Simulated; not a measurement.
## Nudged elastic band run: BrGaH$_{4}$O$_{3}$

Input file:

```yaml
crystal:
  periodic: [false, false, false]
  atoms:
    - { symbol: Ga, position_ang: [-0.164653, -0.167409, -0.475604] }
    - { symbol: Br, position_ang: [1.076306, -2.011315, -1.128763] }
    - { symbol: O, position_ang: [-0.300875, 1.203762, -1.588867] }
    - { symbol: O, position_ang: [-1.472027, -0.38595, 0.727447] }
    - { symbol: H, position_ang: [1.674676, -0.272381, 1.365371] }
    - { symbol: O, position_ang: [0.983188, 0.361197, 1.162133] }
    - { symbol: H, position_ang: [0.266768, 1.191599, -2.354336] }
    - { symbol: H, position_ang: [-2.365127, -0.203659, 0.45095] }
    - { symbol: H, position_ang: [0.301945, 0.284156, 1.841669] }
basis:
  gaussian: { orbitals: def2-SVP }
hamiltonian:
  xc: { name: BHLYP }
  dispersion: d4
neb:
  order_check: false
  images: 7
  f_tol: 0.05
  max_iterations: 60
  final_atoms:
    - { symbol: Ga, position_ang: [-0.49335789, 0.38255755, -0.01541661] }
    - { symbol: Br, position_ang: [1.76721466, -2.02345771, -0.60283518] }
    - { symbol: O, position_ang: [-0.44294417, 0.99697364, -1.65985831] }
    - { symbol: O, position_ang: [-1.97237467, -0.22089334, 0.72018257] }
    - { symbol: H, position_ang: [1.78043649, -0.94315412, 0.35633208] }
    - { symbol: O, position_ang: [0.93038504, 0.5011672, 1.06516438] }
    - { symbol: H, position_ang: [0.41916464, 1.21787685, -2.00324761] }
    - { symbol: H, position_ang: [-2.72730865, -0.30852232, 0.143741] }
    - { symbol: H, position_ang: [0.73898556, 0.39745224, 1.99593769] }
  initial_path:
    images:
      - { positions_ang: [[-0.164653, -0.167409, -0.475604], [1.076306, -2.011315, -1.128763], [-0.300875, 1.203762, -1.588867], [-1.472027, -0.38595, 0.727447], [1.674676, -0.272381, 1.365371], [0.983188, 0.361197, 1.162133], [0.266768, 1.191599, -2.354336], [-2.365127, -0.203659, 0.45095], [0.301945, 0.284156, 1.841669]] }
      - { positions_ang: [[-0.22863374, -0.09483527, -0.44234879], [1.1585035, -2.01150181, -1.00533529], [-0.33708517, 1.18374882, -1.63089298], [-1.55288338, -0.36612463, 0.70338028], [1.66165435, -0.36670551, 1.22459162], [1.01605066, 0.38175593, 1.17031273], [0.29059164, 1.22703804, -2.32150459], [-2.439488, -0.24212833, 0.39602867], [0.43149115, 0.28875274, 1.90576836]] }
      - { positions_ang: [[-0.29261448, -0.02226153, -0.40909358], [1.240701, -2.01168862, -0.88190757], [-0.37329534, 1.16373565, -1.67291897], [-1.63373977, -0.34629926, 0.67931356], [1.64863269, -0.46103002, 1.08381224], [1.04891331, 0.40231487, 1.17849245], [0.31441528, 1.26247709, -2.28867319], [-2.513849, -0.28059766, 0.34110734], [0.5610373, 0.29334949, 1.96986771]] }
      - { positions_ang: [[-0.35659521, 0.0503122, -0.37583837], [1.3228985, -2.01187542, -0.75847986], [-0.40950551, 1.14372247, -1.71494495], [-1.71459615, -0.32647389, 0.65524685], [1.63561104, -0.55535453, 0.94303286], [1.08177597, 0.4228738, 1.18667218], [0.33823892, 1.29791613, -2.25584178], [-2.58821, -0.31906699, 0.286186], [0.69058345, 0.29794623, 2.03396707]] }
      - { positions_ang: [[-0.42057595, 0.12288594, -0.34258316], [1.405096, -2.01206223, -0.63505214], [-0.44571568, 1.1237093, -1.75697093], [-1.79545253, -0.30664852, 0.63118013], [1.62258939, -0.64967905, 0.80225348], [1.11463863, 0.44343273, 1.1948519], [0.36206256, 1.33335518, -2.22301038], [-2.662571, -0.35753631, 0.23126467], [0.82012959, 0.30254297, 2.09806643]] }
      - { positions_ang: [[-0.43877144, 0.18780384, -0.26079152], [1.49562566, -2.0149111, -0.6269979], [-0.44502281, 1.09202538, -1.73269278], [-1.83968307, -0.28520972, 0.65343074], [1.66205116, -0.72304781, 0.69077313], [1.06857523, 0.45786635, 1.16243002], [0.37633808, 1.3044856, -2.16806968], [-2.67875541, -0.34528282, 0.20938375], [0.79984359, 0.32627029, 2.07253424]] }
      - { positions_ang: [[-0.45696692, 0.25272174, -0.17899988], [1.58615533, -2.01775997, -0.61894366], [-0.44432993, 1.06034147, -1.70841462], [-1.8839136, -0.26377093, 0.67568135], [1.70151294, -0.79641658, 0.57929278], [1.02251183, 0.47229996, 1.13000814], [0.3906136, 1.27561601, -2.11312899], [-2.69493983, -0.33302932, 0.18750284], [0.77955758, 0.34999761, 2.04700206]] }
      - { positions_ang: [[-0.4751624, 0.31763965, -0.09720824], [1.67668499, -2.02060884, -0.61088942], [-0.44363705, 1.02865756, -1.68413647], [-1.92814413, -0.24233213, 0.69793196], [1.74097471, -0.86978535, 0.46781243], [0.97644844, 0.48673358, 1.09758626], [0.40488912, 1.24674643, -2.0581883], [-2.71112424, -0.32077582, 0.16562192], [0.75927157, 0.37372493, 2.02146987]] }
      - { positions_ang: [[-0.49335789, 0.38255755, -0.01541661], [1.76721466, -2.02345771, -0.60283518], [-0.44294417, 0.99697364, -1.65985831], [-1.97237467, -0.22089334, 0.72018257], [1.78043649, -0.94315412, 0.35633208], [0.93038504, 0.5011672, 1.06516438], [0.41916464, 1.21787685, -2.00324761], [-2.72730865, -0.30852232, 0.143741], [0.73898556, 0.39745224, 1.99593769]] }
```

Run as:

```bash
$ dft run input.yaml --threads 4 --pin off --max-ram 5120MiB --backend cpu --events-out ev --progress --plain --runs-dir out
```

Output, in part (warnings, iteration lines, the closing report on the highest movable image, with atoms numbered from 0):

```
NEB end point (image 0): max|allowed force component| = 1.460e-2 eV/Å (the criterion of neb.relax_end_points is 1.000e-2)
NEB end point (image 8): max|allowed force component| = 1.956e-2 eV/Å (the criterion of neb.relax_end_points is 1.000e-2)
NEB iter   1: max|band force component| = 3.538e0 eV/Å  barrier→ = 2.0380 eV  barrier← = 0.6040 eV  Δτ_max = 0.2000 Å  (251 SCF iters)
NEB iter   2: max|band force component| = 2.098e0 eV/Å  barrier→ = 1.4973 eV  barrier← = 0.0633 eV  Δτ_max = 0.1972 Å  (212 SCF iters)
NEB iter   3: max|band force component| = 1.112e0 eV/Å  barrier→ = 1.4498 eV  barrier← = 0.0158 eV  Δτ_max = 0.0937 Å  (214 SCF iters)
NEB iter   4: max|band force component| = 6.001e-1 eV/Å  barrier→ = 1.4449 eV  barrier← = 0.0108 eV  Δτ_max = 0.0412 Å  (217 SCF iters)
NEB iter   5: max|band force component| = 1.555e-1 eV/Å  barrier→ = 1.4404 eV  barrier← = 0.0063 eV  CI = image 7  Δτ_max = 0.1082 Å  (217 SCF iters)
NEB iter   6: max|band force component| = 4.200e-1 eV/Å  barrier→ = 1.4550 eV  barrier← = 0.0210 eV  CI = image 7  Δτ_max = 0.0538 Å  (218 SCF iters)
NEB iter   7: max|band force component| = 2.805e-1 eV/Å  barrier→ = 1.4547 eV  barrier← = 0.0206 eV  CI = image 7  Δτ_max = 0.0346 Å  (220 SCF iters)
NEB iter   8: max|band force component| = 1.629e-1 eV/Å  barrier→ = 1.4522 eV  barrier← = 0.0181 eV  CI = image 7  Δτ_max = 0.0501 Å  (219 SCF iters)
NEB iter   9: max|band force component| = 9.336e-2 eV/Å  barrier→ = 1.4517 eV  barrier← = 0.0176 eV  CI = image 7  Δτ_max = 0.0172 Å  (215 SCF iters)
NEB iter  10: max|band force component| = 3.860e-2 eV/Å  barrier→ = 1.4513 eV  barrier← = 0.0172 eV  CI = image 7  Δτ_max = 0.0000 Å  (410 SCF iters)
Total energy: -128609.25439512 eV, -4726.3029245369 hartree
Atom 0 at    -0.395970     0.263790    -0.098118 Å, force    -0.000962     0.015614     0.014809 eV/Å
Atom 1 at     1.440161    -1.944155    -0.547923 Å, force    -0.000695    -0.004072    -0.005451 eV/Å
Atom 2 at    -0.410174     1.074271    -1.658788 Å, force     0.005882    -0.013037    -0.000325 eV/Å
Atom 3 at    -1.853929    -0.329235     0.688565 Å, force     0.001594    -0.007236     0.006126 eV/Å
Atom 4 at     1.605147    -0.857404     0.482091 Å, force    -0.003663     0.012160     0.007526 eV/Å
Atom 5 at     1.011936     0.457738     1.050330 Å, force     0.000857    -0.016487    -0.015301 eV/Å
Atom 6 at     0.437921     1.287046    -2.039546 Å, force    -0.001530     0.005742     0.001563 eV/Å
Atom 7 at    -2.629185    -0.422980     0.141195 Å, force     0.001802     0.003427    -0.006592 eV/Å
Atom 8 at     0.794293     0.470929     1.982194 Å, force    -0.003286     0.003889    -0.002355 eV/Å
Dipole moment:     0.040851     0.162975     0.154878 e Å
```

The run converged. A vibrational analysis at the climbing image gives one clearly imaginary mode, 198i cm⁻¹: a first-order saddle point. The orbitals stay closed-shell, which can raise the energy where a bond breaks towards radicals; this wasn't checked here.

Final band (atoms are numbered from 1 in the order of the input):

```tsv
image	path coordinate (Å)	energy (kcal/mol)	Ga1–Br2 (Å)	H5–O6 (Å)	Br2–H5 (Å)
0	0.00	0.0	2.32	0.96	3.10
1	0.29	0.3	2.32	0.96	2.94
2	0.58	1.0	2.33	0.96	2.76
3	0.87	2.5	2.35	0.97	2.52
4	1.16	5.9	2.41	0.98	2.23
5	1.45	14.8	2.58	1.03	1.96
6	1.74	29.0	2.76	1.23	1.71
7	2.03	33.5	2.91	1.55	1.51
8	2.56	33.1	3.35	1.82	1.44
```

Time of the run: 5.3 min on 4 threads of Arm Neoverse N1, with other jobs on the host, peak memory 0.37 GiB.
